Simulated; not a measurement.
AlCl2, SMILES `[Cl][Al-][Cl]` (charge -1, multiplicity 3).

Cartesian coordinates (Å):
SMILES: [Cl][Al-][Cl]
```xyz
3

Cl    -1.8361    -0.4107     0.0000
Al    -0.0014     0.8150     0.0000
Cl     1.8375    -0.4043     0.0000
```
Charge -1, spin multiplicity 3.

Problem. Give the CASSCF energy and the corrected energy for frozen-core SC-NEVPT2@CASSCF(2e,2o)/aug-cc-pVTZ // PBE0-D3(BJ)/def2-TZVPD.

Solution. 
A triplet with two electrons in two orbitals is a single configuration, so both natural occupations are 1.00 by construction and CASSCF equals restricted open-shell Hartree–Fock. The CASSCF energy is -1161.0998 Ha and the corrected energy comes out as -1161.5381 Ha.
